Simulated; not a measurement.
Basis sets compared for B8C2 (the lowest singlet isomer of a short search). Total charge 0; singlet. Geometry PBE0-D4/def2-SVP. The program on 4 threads of Arm Neoverse V1 on a shared host; times are rough, and most runs start from earlier orbitals.

```xyz
10

B    -0.512    0.617    1.915
B     0.526   -0.533   -2.259
B    -0.056    0.939   -2.277
B    -0.543    1.734   -1.045
B     0.177   -1.095    1.849
B    -0.577    1.302    0.437
B     0.054    0.125   -0.743
B     0.518   -1.408    0.292
C    -0.275   -0.332    2.923
C     0.687   -1.348   -1.092
```

HSE06 is defined as in plane-wave codes, on full-range PBE exchange. The restricted singlet is unstable towards broken spin symmetry in Hartree–Fock (as tested in another run); at PBE-D4/def2-SVP, PBE-D4/def2-TZVP, PBE-D4/def2-TZVPD, PBE0-D4/def2-SVP and others this wasn't settled. The structure comes from a short search, and lower isomers may exist.

Binding counts from free atoms (B doublet, C triplet) in the same basis, without a counterpoise term.

```json
{"level": "PBE-D4/def2-SVP", "functions": "140", "energy (Eh)": "-274.1930", "HOMO (eV)": "-6.69", "LUMO (eV)": "-4.65", "binding per atom (eV)": "5.55", "wall time": "1.5 s"}
{"level": "PBE-D4/def2-TZVP", "functions": "310", "energy (Eh)": "-274.4772", "HOMO (eV)": "-6.69", "LUMO (eV)": "-4.65", "binding per atom (eV)": "5.45", "wall time": "3.7 s"}
{"level": "PBE0-D4/def2-SVP", "functions": "140", "energy (Eh)": "-274.2187", "HOMO (eV)": "-7.49", "LUMO (eV)": "-3.93", "binding per atom (eV)": "5.40", "wall time": "1.8 s"}
{"level": "PBE0-D4/def2-TZVP", "functions": "310", "energy (Eh)": "-274.5014", "HOMO (eV)": "-7.46", "LUMO (eV)": "-3.90", "binding per atom (eV)": "5.29", "wall time": "7.5 s"}
{"level": "HSE06-D4/def2-TZVP (with forces)", "functions": "310", "energy (Eh)": "-274.4838", "HOMO (eV)": "-7.08", "LUMO (eV)": "-4.27", "binding per atom (eV)": "5.30", "wall time": "10 s"}
```

Question: Estimate the rows for PBE-D4/def2-TZVPD, PBE0-D4/def2-TZVPD, HSE06-D4/def2-TZVPD.

Answer: 
```tsv
level	functions	energy (Eh)	HOMO (eV)	LUMO (eV)	binding per atom (eV)	wall time
PBE-D4/def2-TZVPD	370	-274.4777	-6.69	-4.65	5.45	6.5 s
PBE0-D4/def2-TZVPD	370	-274.5018	-7.46	-3.91	5.29	9 s
HSE06-D4/def2-TZVPD	370	-274.4842	-7.08	-4.27	5.30	11 s
```
